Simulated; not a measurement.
Input (r2SCANh/def2-TZVPD):

Input:
```yaml
crystal:
  periodic: [false, false, false]
  atoms:
    - {symbol: C, position_ang: [1.63556815, 0.05486500, 0.11520225]}
    - {symbol: C, position_ang: [0.46822139, -0.75086968, -0.32285805]}
    - {symbol: C, position_ang: [-0.84603114, -0.30944513, 0.29343822]}
    - {symbol: F, position_ang: [-1.13289994, 1.00675974, -0.08397059]}
    - {symbol: H, position_ang: [1.52258125, 1.11061883, 0.31659219]}
    - {symbol: H, position_ang: [2.63304960, -0.35995624, 0.09317250]}
    - {symbol: H, position_ang: [0.35432244, -0.70670829, -1.41792552]}
    - {symbol: H, position_ang: [0.61564495, -1.81003933, -0.08488482]}
    - {symbol: H, position_ang: [-0.80191164, -0.32928802, 1.38458103]}
    - {symbol: H, position_ang: [-1.67413743, -0.93276586, -0.05049448]}
basis:
  gaussian:
    orbitals: def2-TZVPD
hamiltonian:
  xc: {name: r2SCANh}
magnetization: {spin_polarized: true, initial_magnetization: 1}
output: {forces: true}
```

End of the output:

```
integrals: 0.09 GiB planned
1025 factors; their error is unknown
mean field: 1.30 GiB planned
mean field evaluation 1: about -5916.6946 eV, gradient 3.7e1 eV
mean field evaluation 2: about -5914.6368 eV, gradient 4.2e1 eV
mean field evaluation 4: about -5923.1043 eV, gradient 8.7e-1 eV
mean field evaluation 8: about -5923.1129 eV, gradient 7.5e-2 eV
mean field evaluation 16: about -5923.0764 eV, gradient 6.5e-3 eV
mean field -5923.07644678 eV, -217.6690446139 hartree, gradient 8.5e-5 eV, S^2 0.757151; 0 other end points of the search recorded, 0 dependent functions left out
the calculation of the forces begins
reference -5923.07646342 eV, -217.6690452254 hartree; 17, 16 occupied and 188, 189 virtual orbitals, 1025 factors
Total energy: -5923.07646342 eV, -217.6690452254 hartree
Atom 0 at     1.635568     0.054865     0.115202 Å, force    -0.070387    -0.026412    -0.008634 eV/Å
Atom 1 at     0.468221    -0.750870    -0.322858 Å, force    -0.055150     0.076281     0.017241 eV/Å
Atom 2 at    -0.846031    -0.309445     0.293438 Å, force     0.089319     0.116077    -0.095943 eV/Å
Atom 3 at    -1.132900     1.006760    -0.083971 Å, force     0.081551    -0.228899     0.055839 eV/Å
Atom 4 at     1.522581     1.110619     0.316592 Å, force    -0.015594    -0.002241     0.001213 eV/Å
Atom 5 at     2.633050    -0.359956     0.093173 Å, force    -0.011788    -0.002635    -0.004289 eV/Å
Atom 6 at     0.354322    -0.706708    -1.417926 Å, force    -0.000454     0.002249     0.038365 eV/Å
Atom 7 at     0.615645    -1.810039    -0.084885 Å, force    -0.020665     0.027071     0.003209 eV/Å
Atom 8 at    -0.801912    -0.329288     1.384581 Å, force     0.000064     0.020033    -0.004991 eV/Å
Atom 9 at    -1.674137    -0.932766    -0.050494 Å, force     0.003104     0.018477    -0.002011 eV/Å
Dipole moment:     0.095876    -0.380480     0.039184 e Å
```

It need not be the lowest isomer of its formula.
